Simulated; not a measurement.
`B[SiH2]OC` + `NC(O)(F)F` → `CNC(O)(F)F` + `B[SiH2]O`  (substitution at a C–O bond)

Computed with an electronic-structure code on PBE0-D4/def2-TZVP structures; ΔE is electronic, products minus reactants. CCSD(T)/CBS adds triple-zeta CCSD(T) − MP2 to the extrapolated MP2 energy (def2 sets, frozen cores). DFT in def2-TZVPP. B3LYP here is the variant with VWN-RPA as its local correlation; programs differ in this. One conformer a species, not always the lowest.

```
             level  ΔE (kcal/mol)  difference from CCSD(T)/CBS
         revPBE-D4           -5.4                          0.8
           PBE0-D4           -5.6                          0.6
      CAM-B3LYP-D4           -4.9                          1.3
           ωB97X-V           -5.3                          0.9
          PBE-QIDH           -6.0                          0.2
              BLYP           -4.1                          2.1
            r2SCAN           -5.5                          0.7
             B3LYP           -4.5                          1.7
           r2SCAN0           -5.7                          0.5
       HF/def2-SVP           -3.0                          3.2
      MP2/def2-SVP           -5.5                          0.7
     CCSD/def2-SVP           -4.7                          1.5
   CCSD/def2-TZVPP           -5.6                          0.6
CCSD(T)/def2-TZVPP           -5.8                          0.4
SCS-MP2/def2-QZVPP           -5.9                          0.3
    CCSD/CBS(def2)           -5.9                          0.3
       CCSD(T)/CBS           -6.2                            0
```

Largest T1 diagnostic among the species: 0.012.

In def2-TZVPP, CCSD(T) changes the Hartree–Fock value by −2.2 kcal/mol (the triples alone add −0.2 kcal/mol) and MP2 changes it by −2.8 kcal/mol. Leaving LDA and LC-ωPBE aside and taking each functional with its dispersion term where it has one, the values, not all of them listed here, spread over 1.7 kcal/mol, from PBE-QIDH to BLYP-D4. LDA lies −1.4 kcal/mol from PBE without D4. At CCSD(T), def2-SVP lies +1.3 kcal/mol from the extrapolated value and def2-TZVPP +0.3 kcal/mol.

CCSD(T)/CBS has its own doubt, a few kJ/mol and more with outer-core shells, so smaller differences from it don't rank the levels.

Wall-clock times of runs on species here (8 to 11 atoms): revPBE-D4/def2-TZVPP single point (4 runs), 1.5 to 2.2 s each; LC-wPBE/def2-TZVPP single point (4 runs), 1.9 to 2.9 s each; CAM-B3LYP-D4/def2-TZVPP single point (4 runs), 2.1 to 3.4 s each; CCSD(T)/def2-SVP single point (4 runs), 1.2 to 10 s each; PBE0-D4/def2-TZVP relaxation (4 runs), 19 to 37 s each; CCSD(T)/def2-TZVPP single point (4 runs), 22 s to 5.8 min each. They ran on 2 to 4 threads of Arm Neoverse V1 or Arm Neoverse V2 (where recorded). Some hosts were shared with other jobs. The program was a development build.
